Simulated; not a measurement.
PBE against PBE0 for CH6F2Si2 (SMILES FC[Si@H](F)[SiH3]), multiplicity 1. Each level is taken at its own relaxed geometries (where no basis is named, def2-TZVP; DFT functionals carry a dispersion term only where D3 is named).

The structure compared is the lowest at PBE0 among those that both levels reach and that pass the checks made (modes over 15 cm⁻¹, clear bonding, no singlet with degenerate open orbitals and, where defined, T1 under 0.022 for singlets or 0.03 for open shells and <S²> within 0.1 of the pure value). Its geometry at PBE0:

```xyz
11

F     -1.5976     0.3023     1.5407
C     -1.6335     0.5488     0.1730
Si    -0.2598    -0.3741    -0.7368
F     -0.6625    -1.9241    -0.8670
Si     1.7967    -0.1955     0.3758
H     -1.5252     1.6288     0.0145
H     -2.6204     0.2552    -0.2028
H     -0.2143     0.1895    -2.1145
H      1.7329    -0.8449     1.7095
H      2.8669    -0.8345    -0.4348
H      2.1168     1.2483     0.5424
```
Charge 0, spin multiplicity 1.

| quantity | PBE | PBE0 | PBE − PBE0 |
|---|---|---|---|
| FC[Si@H](F)[SiH3] (C1) above FC[Si@H](F)[SiH3] (C1) [another conformation, F–C–Si–F torsions 176° against 76°] (kcal/mol) | 0.5 | 0.5 | +0.1 |
| mean C–H bond (Å) | 1.104 | 1.096 | +0.008 |
| mean C–Si bond (Å) | 1.900 | 1.889 | +0.012 |
| mean F–C bond (Å) | 1.410 | 1.390 | +0.020 |
| mean F–Si bond (Å) | 1.627 | 1.607 | +0.020 |
| mean Si–H bond (Å) | 1.497 | 1.487 | +0.010 |
| mean Si–Si bond (Å) | 2.354 | 2.345 | +0.009 |
| highest mode (cm⁻¹) | 2996 | 3087 | -91 |
| harmonic zero-point energy (kcal/mol) | 40.17 | 41.62 | -1.45 |

Energy differences are electronic, without zero-point terms. The ab initio and DFT runs are restricted. Only some starts were tried; other isomers or loose complexes may lie lower. Modes are matched by rank, not by symmetry. 

PBE0 is itself an approximate functional, so these are differences between two approximations. Differences are taken before rounding.
Bonds are judged by distance (1.2 times the sum of covalent radii, 1.32 for bridging hydrogen, 1.5 where pieces are held stiffly; atoms across a flat four-ring of two O, N, S or halogen bridges, and doubly bridged s-block atoms, are not joined).
